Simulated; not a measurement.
Yb XLVII, 24 electrons, occupied as [Ar] 3d6. All-electron calculation, Dirac Kohn-Sham, exchange-only PBE, spin-unpolarised, spherical densities, finite nucleus; open shells fill j = l - 1/2 first; Fermi nuclear charge, rms radius 5.3108 fm. Program: a radial shooting solver on a logarithmic mesh with Libxc functionals.

Normalised radial functions P(r) = r R(r) (large component), r in bohr:

```
   r/bohr * 2p3/2, o 3p1/2, + 3d3/2 (the largest magnitude, 3.52, reaches the edge; | marks zero, & curves that meet)
 0.001237                             &
 0.001717                             &
 0.002384                             &o
 0.003309                             +&
 0.004593                             +&
 0.006326                             + &
 0.008781                             +  o*
  0.01219                             +   o *
  0.01692                             |+     o  *
  0.02349                             |+       o     *
  0.03261                             | +        o         *
  0.04527                             |    +     o             *
  0.06234                             |       &                  *
  0.08654                            o|            +         *
   0.1201                 o           |              * +
   0.1668          o                  |      *          +
   0.2315            o                | *           +
   0.3214                     o       *      +
   0.4461                           o * +
   0.6144                             &
```

2p3/2: eigenvalue -11409.4 eV, 0 radial nodes, <r> = 0.0758 bohr, 90 % of the charge inside 0.123 bohr. 3p1/2: eigenvalue -4470.1 eV, 1 radial node at r = 0.0844 bohr, <r> = 0.197 bohr, 90 % of the charge inside 0.294 bohr. 3d3/2: eigenvalue -3920.8 eV, 0 radial nodes, <r> = 0.181 bohr, 90 % of the charge inside 0.279 bohr.

Cost: the run behind this took 0.07 s on one thread (processor not recorded).
